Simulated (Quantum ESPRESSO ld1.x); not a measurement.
ld1.x (Quantum ESPRESSO 7.5) input

```
 &input
    atom='Th',
    iswitch=1,
    rel=1,
    dft='BLYP',
    config='[Rn] 5f1',
    verbosity='high',
    prefix='ld1',
    max_out_wfc=37,
    file_charge='ld1.rho',
 /
```

Command: `OMP_NUM_THREADS=1 ld1.x < ld1.in > ld1.out`

Output:

```
     Program LD1 v.7.5 starts

     --------------------------- All-electron run ----------------------------

     scalar relativistic calculation

     atomic number is 90.00
     dft =BLYP   lsd =0 sic =0 latt =0  beta=0.20 tr2=1.0E-14
     Exchange-correlation= BLYP
                           (   1   3   1   3   0   0   0)
     mesh =2139 r(mesh) =  99.90206 a.u. xmin = -8.00 dx = 0.00800
     1 Ry =  13.60569312 eV, c = 137.03599908

     n l     nl                  e(Ry)          e(Ha)          e(eV)
     1 0     1S 1( 2.00)   -8091.566076521   -4045.783038260-110091.3649216
     2 0     2S 1( 2.00)   -1501.510356811    -750.755178406 -20429.0891358
     2 1     2P 1( 6.00)   -1256.098474715    -628.049237358 -17090.0903792
     3 0     3S 1( 2.00)    -377.261959513    -188.630979757  -5132.9104481
     3 1     3P 1( 6.00)    -308.782628700    -154.391314350  -4201.2016878
     4 0     4S 1( 2.00)     -95.795470149     -47.897735075  -1303.3637694
     4 1     4P 1( 6.00)     -73.419651615     -36.709825808   -998.9252491
     3 2     3D 1(10.00)    -247.535875480    -123.767937740  -3367.8971587
     5 0     5S 1( 2.00)     -22.104076593     -11.052038296   -300.7412829
     5 1     5P 1( 6.00)     -15.291924786      -7.645962393   -208.0572359
     4 2     4D 1(10.00)     -50.273226524     -25.136613262   -684.0020924
     6 0     6S 1( 2.00)      -4.775474033      -2.387737017    -64.9736342
     5 2     5D 1(10.00)      -7.984863646      -3.992431823   -108.6396044
     4 3     4F 1(14.00)     -25.486857781     -12.743428891   -346.7663656
     6 1     6P 1( 6.00)      -3.134355550      -1.567177775    -42.6450798
     5 3     5F 1( 1.00)      -1.653519719      -0.826759859    -22.4972819

     final scf error:  5.2E-15 reached in  35 iterations

     Etot =  -52895.070502 Ry,  -26447.535251 Ha, -719674.096971 eV

     Ekin =   61734.190095 Ry,   30867.095048 Ha,  839936.445630 eV
     Encl = -133351.353295 Ry,  -66675.676647 Ha,-1814337.590465 eV
     Eh   =   19630.636974 Ry,    9815.318487 Ha,  267088.422473 eV
     Exc  =    -908.544276 Ry,    -454.272138 Ha,  -12361.374609 eV

     normalization and overlap integrals

     s(1S/1S) =  1.000000  <r> =   0.0141  <r2> =    0.0003  r(max) =   0.0085
     s(1S/2S) = -0.051333
     s(1S/3S) = -0.022463
     s(1S/4S) = -0.011364
     s(1S/5S) = -0.005625
     s(1S/6S) = -0.002508
     s(2S/2S) =  1.000000  <r> =   0.0592  <r2> =    0.0042  r(max) =   0.0500
     s(2S/3S) = -0.014740
     s(2S/4S) = -0.007091
     s(2S/5S) = -0.003469
     s(2S/6S) = -0.001543
     s(2P/2P) =  1.000000  <r> =   0.0549  <r2> =    0.0037  r(max) =   0.0423
     s(2P/3P) = -0.011170
     s(2P/4P) = -0.005119
     s(2P/5P) = -0.002389
     s(2P/6P) = -0.000966
     s(3S/3S) =  1.000000  <r> =   0.1527  <r2> =    0.0267  r(max) =   0.1414
     s(3S/4S) = -0.005256
     s(3S/5S) = -0.002472
     s(3S/6S) = -0.001090
     s(3P/3P) =  1.000000  <r> =   0.1565  <r2> =    0.0284  r(max) =   0.1437
     s(3P/4P) = -0.004330
     s(3P/5P) = -0.001942
     s(3P/6P) = -0.000780
     s(4S/4S) =  1.000000  <r> =   0.3316  <r2> =    0.1240  r(max) =   0.3148
     s(4S/5S) = -0.001798
     s(4S/6S) = -0.000773
     s(4P/4P) =  1.000000  <r> =   0.3565  <r2> =    0.1443  r(max) =   0.3356
     s(4P/5P) = -0.001444
     s(4P/6P) = -0.000566
     s(3D/3D) =  1.000000  <r> =   0.1422  <r2> =    0.0236  r(max) =   0.1167
     s(3D/4D) = -0.003183
     s(3D/5D) = -0.001251
     s(5S/5S) =  1.000000  <r> =   0.6973  <r2> =    0.5433  r(max) =   0.6572
     s(5S/6S) = -0.000503
     s(5P/5P) =  1.000000  <r> =   0.7856  <r2> =    0.6926  r(max) =   0.7351
     s(5P/6P) = -0.000360
     s(4D/4D) =  1.000000  <r> =   0.3707  <r2> =    0.1582  r(max) =   0.3383
     s(4D/5D) = -0.001035
     s(6S/6S) =  1.000000  <r> =   1.5417  <r2> =    2.6507  r(max) =   1.4165
     s(5D/5D) =  1.000000  <r> =   0.9323  <r2> =    0.9876  r(max) =   0.8354
     s(4F/4F) =  1.000000  <r> =   0.3703  <r2> =    0.1610  r(max) =   0.2953
     s(4F/5F) = -0.000463
     s(6P/6P) =  1.000000  <r> =   1.8736  <r2> =    3.9302  r(max) =   1.6891
     s(5F/5F) =  1.000000  <r> =   1.5878  <r2> =    3.0732  r(max) =   1.1690

     ------------------------ End of All-electron run ------------------------
```

Run on one thread of a shared host, so times are rough (Intel(R) Xeon(R) Processor @ 2.60GHz): 0.86 s of CPU time, 0.9 s wall, 35 iterations on 2139 mesh points.
